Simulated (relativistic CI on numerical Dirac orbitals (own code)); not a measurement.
# Sg83+: sensitivity of the levels to the model

Base calculation: Dirac-Coulomb-Breit CI, orbitals from a KLI potential per configuration, QED by a radiative potential, unscaled Slater integrals.

Configuration list (outside the closed core [Ne]): 3s2.3p6.3d5, 3s2.3p5.3d6, 3s2.3p4.3d7, 3s.3p6.3d6, 3p6.3d7, 3s.3p5.3d7, 3s2.3p6.3d4.4s, 3s2.3p6.3d4.4p, 3s2.3p4.3d6.4s, 3s2.3p6.3d4.4d, 3s2.3p5.3d5.4s, 3s2.3p6.3d4.4f, 3s2.3p4.3d6.4p, 3s2.3p6.3d3.4s2, 3s2.3p5.3d5.4p, 3s.3p5.3d6.4s, 3s2.3p6.3d3.4s.4p, 3s.3p5.3d6.4p, 3s2.3p6.3d4.5s, 3s2.3p5.3d4.4s2, 3p6.3d6.4s, 3p6.3d5.4s2. Levels of other configurations are missing.

The lowest level and the first level of each name with at least 55 % of one term (blank where a level has no safe partner in the second run):

| Level | Base (eV) | Shift (eV) |
| --- | --- | --- |
| 3s2.3p6.3d5 2D_5/2 | 0.00 | 0.00 |
| 3s2.3p6.3d5 2D_3/2 | 440.47 | 0.00 |
| 3s2.3p6.3d5 4G_9/2 | 760.98 | +0.02 |
| 3s2.3p6.3d5 2I_13/2 | 762.08 | +0.03 |
| 3s2.3p6.3d5 4D_1/2 | 773.61 | +0.02 |
| 3s2.3p6.3d5 2G_7/2 | 785.16 | +0.02 |
| 3s2.3p6.3d5 4F_5/2 | 791.66 | +0.02 |
| 3s2.3p6.3d5 2P_3/2 | 841.55 | +0.01 |
| 3s2.3p5.3d6 4H°_13/2 | 1259.88 | -0.75 |
| 3s2.3p5.3d6 4I°_15/2 | 1270.34 | -0.75 |

At this charge energies of transitions that change n are usually good to better than 1 %, and those within a shell (Δn = 0) to a few per cent.

(1) One thing was changed in a second run, which moved the levels as shown. Which?
A. configuration mixing switched off
B. P86 correlation estimate
C. Breit term removed
D. one mean potential for all configurations
E. QED terms removed

## Answers

(1) D. One mean potential for all configurations. One potential for all configurations removes the relaxation of the orbitals, which moves whole configurations and changes the integrals a little.

LS names give the leading component of a level, which can be under half, so a name can repeat, a term be missing and a line seem to break the LS rules.

Of two timed runs behind this, the shorter took 16 s of wall time and the longer 17 s, on one thread (processor not recorded).
